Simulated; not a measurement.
The numbers below are computed, except where a source is named.
All-electron atom: Cn0.25+ in [Rn] 5f14 6d10 7s1.75 (fractional occupations, a model configuration). Code: a radial shooting solver on a logarithmic mesh with Libxc functionals. Model: Dirac Kohn-Sham, BLYP, spin-unpolarised, spherical densities, finite nucleus; Fermi nuclear charge, rms radius 6.07 fm (estimated from 0.836 A^(1/3) + 0.57 fm).

Spin-orbit splittings of the eigenvalues, e(l+1/2) - e(l-1/2), with zeta = 2 splitting/(2l+1) and mean radii in bohr:

\begin{tabular}{lrrrrr}
shell & occ. & splitting (eV) & zeta (eV) & <r> j=l-1/2 & <r> j=l+1/2 \\ \hline
2p & 6 & 10840 & 7229 & 0.03121 & 0.04461 \\
3p & 6 & 2620 & 1747 & 0.09861 & 0.1225 \\
3d & 10 & 447.8 & 179.1 & 0.1044 & 0.1109 \\
4p & 6 & 745.7 & 497.1 & 0.2245 & 0.2681 \\
4d & 10 & 120.5 & 48.18 & 0.2595 & 0.2711 \\
4f & 14 & 35.41 & 10.12 & 0.2503 & 0.2557 \\
5p & 6 & 213.2 & 142.2 & 0.4609 & 0.5466 \\
5d & 10 & 30.18 & 12.07 & 0.5783 & 0.6040 \\
5f & 14 & 6.317 & 1.805 & 0.7032 & 0.7203 \\
6p & 6 & 43.85 & 29.23 & 0.9938 & 1.232 \\
6d & 10 & 3.200 & 1.280 & 1.660 & 1.815 \\
\end{tabular}

Cost: the calculation behind this took 0.18 s (wall time) on one thread of Arm Neoverse V2. The host was shared with other jobs.
